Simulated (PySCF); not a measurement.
A survey of 29Si NMR shifts

All values are calculated (PySCF 2.14): GFN2-xTB structure, shieldings: GIAO PBE0/pcSseg-1. One computed conformer, no relativistic terms, rapidly exchanging positions averaged, gas phase.

Shieldings were converted by a linear fit to measured shifts: 29Si (scatter 8.9 ppm rms, 25.8 ppm with the 6 outliers that the fit left out vs TMS, solution or neat liquid). Occasional misses reach two or three times the rms, and more in compound classes unlike the fitted ones.

Q: Give the 29Si shifts of `O=C1CC=CO[Si@@H]1CCl`, `[SiH3][SiH2][SiH2]SCC1CC1`, `C=C[SiH2]C(=C=O)[SiH2]C`.

A: 
```
                                                  compound                                        environment  δ (ppm)
                                      O=C1CC=CO[Si@@H]1CCl  silicon bonded to 2 C, O, H, in a 6-membered ring    -38.7
[SiH3:1][SiH2:2][SiH2:3][S:4][CH2:5][CH:6]1[CH2:7][CH2:8]1                  Si3: silicon bonded to S, Si, 2 H    -52.2
[SiH3:1][SiH2:2][SiH2:3][S:4][CH2:5][CH:6]1[CH2:7][CH2:8]1                     Si1: silicon bonded to Si, 3 H   -103.5
[SiH3:1][SiH2:2][SiH2:3][S:4][CH2:5][CH:6]1[CH2:7][CH2:8]1                   Si2: silicon bonded to 2 Si, 2 H   -112.2
  [CH2:1]=[CH:2][SiH2:3][C:4](=[C:5]=[O:6])[SiH2:7][CH3:8]                    Si7: silicon bonded to 2 C, 2 H    -37.4
  [CH2:1]=[CH:2][SiH2:3][C:4](=[C:5]=[O:6])[SiH2:7][CH3:8]                    Si3: silicon bonded to 2 C, 2 H    -42.7
```

Q: Order these by 29Si shift, lowest first.
A. C=CN(C)[C@H]1C=N[SiH2]C1
B. O=C[SiH2]OCC(=O)O
C. O=C1CC=CO[C@@H]1[SiH2]Cl

A: B (-46.7 ppm, silicon bonded to C, O, 2 H), C (-16.3 ppm, silicon bonded to C, Cl, 2 H), A (-7.7 ppm, silicon bonded to C, N, 2 H, in a 5-membered ring).

Run times: 6 timed runs behind this (PBE0/pcSseg-1 NMR shielding; inputs of 14 to 22 atoms) needed 22 to 95 s of wall time each (median 75 s), on one thread of various Arm Neoverse processors. The hosts were shared with other jobs, which can slow a run.
